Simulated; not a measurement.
A structure relaxed at PBE-D4/def2-SVP, charge 0, doublet:

```xyz
29

C    -0.584   -0.623   -1.751
C     0.583    0.623    1.752
C     2.060    1.798   -0.869
C     2.448    0.437   -1.432
C    -1.819   -1.622    1.519
C    -2.694   -0.615    0.783
Mn    0.002    0.001   -0.001
N    -0.878   -1.144   -2.780
N     0.838    1.126    2.800
N     0.589    1.852   -0.730
N     1.908   -0.613   -0.542
N    -0.601   -1.843    0.710
N    -1.891    0.606    0.560
H     0.150    2.029   -1.645
H     0.339    2.625   -0.096
H     2.462    2.611   -1.515
H     2.485    1.925    0.148
H     1.980    0.288   -2.427
H     3.553    0.371   -1.557
H     2.502   -0.712    0.295
H     1.908   -1.513   -1.045
H    -0.805   -2.462   -0.091
H     0.119   -2.296    1.289
H    -2.385   -2.562    1.711
H    -1.499   -1.201    2.495
H    -2.974   -1.016   -0.213
H    -3.628   -0.419    1.357
H    -1.823    1.159    1.430
H    -2.345    1.190   -0.155
```

Q: Give its formula, name or SMILES and point group.

A: trans-Mn(CN)2(en)2 (C₆H₁₆MnN₆). Point group C2 (tolerance 0.1 Å).

Q: Summarise the bond lengths by kind (pairs closer than 1.2 times the sum of covalent radii, bridged metal pairs left out).

A: 6 × C–N 1.19 to 1.48 Å; 4 × Mn–N 2.07 Å; 2 × C–Mn 1.95 Å; 2 × C–C 1.52 Å; 8 × H–N 1.03 Å; 8 × C–H 1.11 Å. The metal has 6 neighbours: C 1.95 Å, C 1.95 Å, N 2.07 Å, N 2.07 Å, N 2.07 Å, N 2.07 Å.

Cost: the PBE-D4/def2-SVP relaxation behind this (29 atoms in its input) took 36 s of wall time on one NVIDIA H100 GPU, with 2 threads of AMD EPYC 7R13. Launch command: `dft run in.yaml --threads 2 --pin off --events-out ev --progress --plain --max-ram 22528MiB --backend cuda --devices 0, --max-vram 18GiB`. The host and GPU were shared, and the program was a development build.
